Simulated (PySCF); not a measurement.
Computed vibrations of [Eu(Cp)]2+

[Eu(Cp)]2+ (singlet in the valence; each metal's 4f electrons, 6 of them, lie in its core potential, out of spins and levels). PySCF 2.14.0, RKS PBE0, Eu lcecp-1-SVP with ECP52, C def2-SVP, H def2-SVP; non-relativistic Hamiltonian with scalar-relativistic core potentials where named; density fitting; no spin-orbit coupling. Central differences of gradients.

```xyz
11

Eu    0.0000    0.0000   -0.6694
C     1.2101    0.0000    1.5702
C     0.3739    1.1509    1.5702
C    -0.9790    0.7113    1.5702
C    -0.9790   -0.7113    1.5702
C     0.3739   -1.1509    1.5702
H     2.3046    0.0000    1.6165
H     0.7122    2.1918    1.6165
H    -1.8644    1.3546    1.6165
H    -1.8644   -1.3546    1.6165
H     0.7121   -2.1918    1.6165
```

Run from Python with OMP_NUM_THREADS=2. Where DIIS fails, smearing, a level shift and second-order steps follow.
It took 88 s on 2 threads of Arm Neoverse V1, on a shared host.

Question: What are the harmonic wavenumbers and infrared intensities?

Answer: Modes are labelled in C5v; negative numbers are unstable modes, those under 60 cm⁻¹ near the noise; a finer grid moves soft modes by up to 10 cm⁻¹.
| cm⁻¹ | km/mol | symmetry |
| --- | --- | --- |
| 274 | 1.1 | e1 |
| 274 | 1.1 | e1 |
| 330 | 3.3 | a1 |
| 572 | 0.0 | e2 |
| 572 | 0.0 | e2 |
| 843 | 0.0 | e2 |
| 843 | 0.0 | e2 |
| 872 | 123.2 | a1 |
| 896 | 6.5 | e1 |
| 896 | 6.5 | e1 |
| 959 | 0.0 | e2 |
| 959 | 0.0 | e2 |
| 1035 | 18.9 | e1 |
| 1035 | 18.9 | e1 |
| 1082 | 0.0 | e2 |
| 1082 | 0.0 | e2 |
| 1153 | 5.6 | a1 |
| 1272 | 0.0 | a2 |
| 1427 | 0.0 | e2 |
| 1427 | 0.0 | e2 |
| 1473 | 24.1 | e1 |
| 1473 | 24.1 | e1 |
| 3213 | 0.0 | e2 |
| 3213 | 0.0 | e2 |
| 3223 | 88.3 | e1 |
| 3223 | 88.3 | e1 |
| 3233 | 11.2 | a1 |

Question: Is this a minimum?

Answer: Yes. Ideal gas at 298.15 K and 1 bar: S = 322.7 J/(mol K), Cp = 87.0 J/(mol K), H − H(0 K) = 15.7 kJ/mol (rigid rotor, harmonic modes, spin degeneracy alone, that of the 4f electrons in the core included).

An lcecp potential fixes the number of 4f electrons, so in runs with it no electron can move into or out of that shell.
